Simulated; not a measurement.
Values are calculated unless marked as measured or tabulated.
The radon ion Rn4+, configuration [Xe] 4f14 5d10 6s1 6p2 7p1 (not the ground configuration). Code: a radial shooting solver on a logarithmic mesh with Libxc functionals. Model: scalar-relativistic Kohn-Sham, r2SCAN, spin-polarised, spherical densities, finite nucleus; open shells are filled with parallel spins first (spin-orbit coupling, left out, can overturn this in heavy ions); meta-GGA in the generalised Kohn-Sham scheme; Fermi nuclear charge, rms radius 5.6915 fm.

Radial electron density D(r) = 4 pi r^2 rho(r):

| r (bohr) | D(r) (e/bohr) | spin D(r) |
|---|---|---|
| 0.001509 | 27.17 | 0.00442 |
| 0.001757 | 32.98 | 0.00533 |
| 0.002061 | 40.13 | 0.00641 |
| 0.002419 | 48.37 | 0.00763 |
| 0.002839 | 57.67 | 0.00895 |
| 0.003305 | 67.36 | 0.0103 |
| 0.003878 | 78.20 | 0.0117 |
| 0.004551 | 89.24 | 0.0130 |
| 0.005341 | 99.86 | 0.0140 |
| 0.006218 | 108.8 | 0.0148 |
| 0.007297 | 116.2 | 0.0153 |
| 0.008563 | 120.7 | 0.0155 |
| 0.01005 | 121.8 | 0.0156 |
| 0.0117 | 119.7 | 0.0163 |
| 0.01373 | 115.2 | 0.0184 |
| 0.01611 | 110.2 | 0.0232 |
| 0.01891 | 107.6 | 0.0315 |
| 0.02219 | 110.0 | 0.0437 |
| 0.02583 | 118.7 | 0.0576 |
| 0.03031 | 133.5 | 0.0706 |
| 0.03557 | 150.4 | 0.0755 |
| 0.04174 | 162.8 | 0.0654 |
| 0.04859 | 165.1 | 0.0403 |
| 0.05702 | 156.2 | 0.00611 |
| 0.06692 | 141.1 | -0.0151 |
| 0.07853 | 130.7 | 0.000798 |
| 0.09142 | 133.0 | 0.0555 |
| 0.1073 | 146.2 | 0.123 |
| 0.1259 | 156.8 | 0.141 |
| 0.1477 | 149.6 | 0.0808 |
| 0.172 | 125.9 | 0.00419 |
| 0.2018 | 99.76 | 0.0108 |
| 0.2369 | 91.28 | 0.142 |
| 0.2779 | 100.8 | 0.259 |
| 0.3236 | 108.8 | 0.204 |
| 0.3797 | 99.58 | 0.0298 |
| 0.4456 | 74.56 | 0.0199 |
| 0.5229 | 49.76 | 0.316 |
| 0.6137 | 36.16 | 0.628 |
| 0.7144 | 31.82 | 0.554 |
| 0.8383 | 28.69 | 0.116 |
| 0.9838 | 22.90 | -0.0987 |
| 1.155 | 15.69 | 0.409 |
| 1.344 | 9.962 | 1.40 |
| 1.577 | 6.048 | 2.27 |
| 1.851 | 3.696 | 2.37 |
| 2.172 | 2.110 | 1.75 |
| 2.529 | 1.094 | 1.01 |
| 2.967 | 0.5755 | 0.564 |
| 3.482 | 0.4576 | 0.456 |
| 4.086 | 0.4183 | 0.418 |
| 4.757 | 0.2962 | 0.296 |
| 5.583 | 0.1358 | 0.136 |
| 6.551 | 0.03833 | 0.0383 |
| 7.688 | 0.006398 | 0.00640 |
| 8.95 | 0.0006872 | 0.000687 |

D(r) has 4 maxima, at r = 0.00973, 0.0467, 0.129, 0.326 bohr, and minima at 0.0192, 0.0824, 0.231 bohr, inside which lie 1.86, 10.91, 29.98 electrons.

Cost: the run behind this took 0.31 s of wall time on one thread (processor not recorded).
